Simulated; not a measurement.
C3H9B, SMILES `B(C)(C)C` with one electron removed (charge 1, multiplicity 2), the program with frozen-core CCSD(T)/cc-pVTZ // PBE-D3(BJ)/def2-TZVP. The calculation was stopped at its time limit.

Input:
```yaml
crystal:
  periodic: [false, false, false]
  atoms:
    - { symbol: C, position_ang: [-1.092497, -1.125969, 0.137412] }
    - { symbol: B, position_ang: [-0.005559, 0.004751, 0.003111] }
    - { symbol: C, position_ang: [-0.42857, 1.519386, -0.000685] }
    - { symbol: C, position_ang: [1.512853, -0.385615, -0.132812] }
    - { symbol: H, position_ang: [-0.844108, -1.785741, 0.98807] }
    - { symbol: H, position_ang: [-1.053795, -1.79002, -0.744453] }
    - { symbol: H, position_ang: [-2.127293, -0.777489, 0.263171] }
    - { symbol: H, position_ang: [-0.880064, 1.723294, -0.991584] }
    - { symbol: H, position_ang: [-1.227183, 1.743149, 0.724409] }
    - { symbol: H, position_ang: [0.393353, 2.238281, 0.128708] }
    - { symbol: H, position_ang: [2.051654, 0.252063, -0.852243] }
    - { symbol: H, position_ang: [1.990752, -0.174478, 0.843581] }
    - { symbol: H, position_ang: [1.710457, -1.44161, -0.366686] }
basis:
  gaussian: { orbitals: cc-pVTZ }
correlation:
  method: ccsd_t
total_charge: 1
magnetization:
  spin_polarized: true
  initial_magnetization: 1
```

The last lines of the output:

```
1360 factors; integrals over basis functions are off by at most 9.7e-4 eV
mean field evaluation 1: about -3892.2662 eV, gradient 3.0e1 eV
mean field evaluation 2: about -3892.2648 eV, gradient 3.0e1 eV
mean field evaluation 4: about -3897.0322 eV, gradient 2.7e0 eV
mean field evaluation 8: about -3897.1554 eV, gradient 2.7e-1 eV
mean field evaluation 16: about -3897.1643 eV, gradient 6.3e-2 eV
mean field evaluation 32: about -3897.1608 eV, gradient 1.6e-1 eV
mean field evaluation 64: about -3897.1580 eV, gradient 4.3e-2 eV
mean field evaluation 96: about -3897.1068 eV, gradient 7.2e-1 eV
mean field evaluation 128: about -3894.2943 eV, gradient 7.4e-2 eV
mean field evaluation 160: about -3894.2371 eV, gradient 2.3e-1 eV
mean field evaluation 192: about -3893.7702 eV, gradient 9.8e-1 eV
mean field evaluation 224: about -3897.0600 eV, gradient 2.5e0 eV
mean field -3897.16592042 eV, -143.2182059814 hartree, gradient 2.6e-6 eV, S^2 0.763953; 9 other end points of the search recorded, 0 dependent functions left out
determinant -3897.16592042 eV, -143.2182059814 hartree, with singles and doubles -3915.55461399 eV, -143.8939780060 hartree
determinant -3897.15937873 eV, -143.2179655789 hartree, with singles and doubles -3915.54360076 eV, -143.8935732773 hartree
determinant -3897.15817481 eV, -143.2179213357 hartree, with singles and doubles -3915.54709674 eV, -143.8937017519 hartree
determinant -3897.13440074 eV, -143.2170476546 hartree, with singles and doubles -3915.56057758 eV, -143.8941971637 hartree
determinant -3897.12782764 eV, -143.2168060976 hartree, with singles and doubles -3915.55587846 eV, -143.8940244742 hartree
determinant -3897.11779876 eV, -143.2164375430 hartree, with singles and doubles -3915.54690301 eV, -143.8936946325 hartree
determinant -3894.30797615 eV, -143.1131784666 hartree, with singles and doubles -3913.06454031 eV, -143.8024694859 hartree
determinant -3897.16592042 eV, -143.2182059814 hartree, with singles and doubles -3915.26214433 eV, -143.8832299442 hartree
determinant -3897.15937873 eV, -143.2179655789 hartree, with singles and doubles -3915.25193563 eV, -143.8828547815 hartree
```
